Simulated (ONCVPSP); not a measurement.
**Reading a pseudo-wave (U (Z = 92))**

Columns: radius, all-electron u(r) and pseudo u(r) of the 5f shell (level -3.38 eV) of uranium in the configuration [Xe] 4f14 5d10 5f3 6s2 6p6 6d1 7s2; PW91, scalar-relativistic, ONCV scheme, ONCVPSP 4.0.1.

```json
{"r (bohr)": "0.200", "all-electron": "-0.4038", "pseudo": "0.0090"}
{"r (bohr)": "0.400", "all-electron": "-0.1127", "pseudo": "0.1103"}
{"r (bohr)": "0.600", "all-electron": "0.4386", "pseudo": "0.3843"}
{"r (bohr)": "0.800", "all-electron": "0.7592", "pseudo": "0.7253"}
{"r (bohr)": "1.000", "all-electron": "0.8646", "pseudo": "0.9241"}
{"r (bohr)": "1.200", "all-electron": "0.8509", "pseudo": "0.9145"}
{"r (bohr)": "1.400", "all-electron": "0.7844", "pseudo": "0.7991"}
{"r (bohr)": "1.600", "all-electron": "0.6993", "pseudo": "0.6994"}
{"r (bohr)": "1.800", "all-electron": "0.6121", "pseudo": "0.6120"}
{"r (bohr)": "2.000", "all-electron": "0.5306", "pseudo": "0.5305"}
{"r (bohr)": "2.200", "all-electron": "0.4577", "pseudo": "0.4577"}
{"r (bohr)": "2.400", "all-electron": "0.3942", "pseudo": "0.3942"}
{"r (bohr)": "2.600", "all-electron": "0.3397", "pseudo": "0.3397"}
{"r (bohr)": "2.800", "all-electron": "0.2933", "pseudo": "0.2932"}
{"r (bohr)": "3.000", "all-electron": "0.2538", "pseudo": "0.2538"}
{"r (bohr)": "3.200", "all-electron": "0.2203", "pseudo": "0.2203"}
{"r (bohr)": "3.400", "all-electron": "0.1918", "pseudo": "0.1917"}
{"r (bohr)": "3.600", "all-electron": "0.1674", "pseudo": "0.1674"}
{"r (bohr)": "3.800", "all-electron": "0.1465", "pseudo": "0.1465"}
{"r (bohr)": "4.000", "all-electron": "0.1285", "pseudo": "0.1285"}
{"r (bohr)": "4.200", "all-electron": "0.1129", "pseudo": "0.1129"}
{"r (bohr)": "4.400", "all-electron": "0.0994", "pseudo": "0.0994"}
{"r (bohr)": "4.600", "all-electron": "0.0876", "pseudo": "0.0876"}
{"r (bohr)": "4.800", "all-electron": "0.0772", "pseudo": "0.0772"}
{"r (bohr)": "5.000", "all-electron": "0.0682", "pseudo": "0.0681"}
{"r (bohr)": "5.200", "all-electron": "0.0602", "pseudo": "0.0602"}
```

(1) How many radial nodes do the two functions have?

(2) At about which radius was the pseudo-wave matched?

(3) Is the pseudo-wave norm-conserving?

Results:

(1) The all-electron 5f function has n − l − 1 = 1; the pseudo-wave has 0, since the states of the same l below it are removed with the core.

(2) 1.75 bohr, where the columns begin to agree (steps of 0.20 bohr).

(3) Yes: the ONCV scheme keeps the norm inside the radius equal to the all-electron one, which fixes the energy derivative of the logarithmic derivative at the level.

Timing: the ONCVPSP run behind this needed 6.8 s of wall time on one thread (processor not recorded).
